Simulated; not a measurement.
Someone proposes this structure and relaxes it. BeH2, start shape: bent 90.

```xyz
3

Be     0.0000     0.0000    -0.6309
H      0.9463     0.0000     0.3154
H     -0.9463     0.0000     0.3154
```
Charge 0, spin multiplicity 1.

**Question.** Describe the outcome of relaxing it with Hartree-Fock/def2-TZVP, restricted.

**Answer.** After 7 energy evaluations the energy has fallen by 49.5 kcal/mol and the intended bonds are there, in a shape that is linear. The end point (D∞h): minimum.

Final distances Be1–H2 1.335 Å, Be1–H3 1.335 Å; angles at Be1 180°.

Bonds are judged by distance (1.2 times the sum of covalent radii, 1.32 for bridging hydrogen, 1.5 where pieces are held stiffly; atoms across a flat four-ring of two O, N, S or halogen bridges, and doubly bridged s-block atoms, are not joined).
